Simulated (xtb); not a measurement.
C7H7, charge +1, singlet, geometry from GFN2-xTB (a state made from the parent by changing its charge). Base run: GFN2-xTB (xtb).

Geometry (Å):
```xyz
14

C      2.3413    -0.2166     0.0507
C      0.9837    -0.0910     0.0213
C      0.3655     1.2030    -0.0972
C     -0.9988     1.3149    -0.1255
C     -1.7967     0.1662    -0.0389
C     -1.2274    -1.1090     0.0773
C      0.1342    -1.2493     0.1080
H      2.9907     0.6451    -0.0136
H      2.8184    -1.1824     0.1393
H      0.9977     2.0764    -0.1627
H     -1.4671     2.2838    -0.2143
H     -2.8732     0.2658    -0.0622
H     -1.8687    -1.9752     0.1421
H      0.5922    -2.2235     0.1971
```
Charge +1, spin multiplicity 1.
All else is at xtb's defaults.
Base energy -18.03858 Eh.

The base run was repeated with changes; each row names its change, and settings that it needs were set with it.

```csv
change,ΔE vs base (kJ/mol),HOMO-LUMO gap (eV),SCF cycles
base,0.00,1.82,12
acc = 0.0001,0.00,1.82,18
etemp = 1000,0.00,1.82,12
acc = 30,0.00,1.82,9
gbsa = thf,___,___,13
etemp = 5000,-28.2,2.02,12
```

Question: Fill in the missing entries.

Answer: 
- gbsa = thf, ΔE vs base (kJ/mol): -202.8
- gbsa = thf, HOMO-LUMO gap (eV): 1.78

ALPB and GBSA are two models with their own fitted parameters for each solvent, which aren't always the measured dielectric constant.
